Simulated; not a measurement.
`BOC#N` + `CBr` → `BCBr` + `N#CO` at 700 K and 1 bar (formal exchange of groups at a B–O bond).

Calculated with an electronic-structure code (gas phase, PBE0-D4/def2-TZVP geometries, no zero-point term in ΔE). CCSD(T)/CBS adds triple-zeta CCSD(T) − MP2 to the extrapolated MP2 energy (def2 sets, frozen cores). This one scheme is used for every species. For Br outer-core shells are correlated without core-valence functions, which leaves a few kJ/mol of doubt a bond. Scalar relativity is left out up to krypton. Each species was taken in one conformer, which may not be the lowest. Close contacts that the SMILES don't draw, and that count in the energies: Br···B 2.32 Å in `BCBr`.

```csv
species,CCSD(T)/CBS energy (Eh),H − E (kJ/mol),S (J/(mol·K))
`BOC#N`,-193.90056,136.3,340.6
`CBr`,-2613.17401,130.7,291.4
`BCBr`,-2638.55349,176.2,353.7
`N#CO`,-168.48100,90.2,286.3
```

H − E and S are ideal-gas, rigid-rotor, harmonic terms from PBE0-D4/def2-TZVP, for one conformer and one mirror image of each species. 1 Eh = 2625.50 kJ/mol, R = 8.31446 J/(mol·K).

Problem. By hand: ΔE, ΔH, ΔS and ΔG.

Solution. ΔE = (-2638.55349) + (-168.48100) − (-193.90056) − (-2613.17401) = 0.04008 Eh = 105.2 kJ/mol. Δ(H − E) = 176.2 + 90.2 − 136.3 − 130.7 = -0.6, so ΔH = 104.6 kJ/mol. ΔS = 353.7 + 286.3 − 340.6 − 291.4 = 8.0 J/(mol·K). ΔG = 104.6 − 700 × (8.0)/1000 = 99.0 kJ/mol.

Problem. By hand: the equilibrium constant, and the temperature at which ΔG would vanish if ΔH and ΔS stayed fixed.

Solution. log₁₀ K = −ΔG/(RT ln 10) = -7.4. ΔG = 0 at ΔH/ΔS = 13075 K, far beyond where these terms or the molecules hold.

The number of gas molecules stays the same, so ΔS is small and ΔH decides. A doubt of 5 kJ/mol in ΔE shifts log₁₀ K by 0.4 here. Other conformers and mirror images would add mixing entropy, several J/(mol·K) or more a flexible species. These are equilibria of isolated gas molecules and say nothing of rates. Largest T1 diagnostic: 0.016 (customary marks: 0.02 for closed shells, 0.045 for open ones).

Wall times of runs on species here (4 to 7 atoms): PBE0-D4/def2-TZVP relaxation (4 runs), 7.5 to 18 s each; PBE0-D4/def2-TZVP vibrational analysis (4 runs), 22 to 47 s each. They ran on 2 threads of various AMD EPYC and Arm Neoverse processors (where recorded). Some hosts were shared, and the program was a development build.
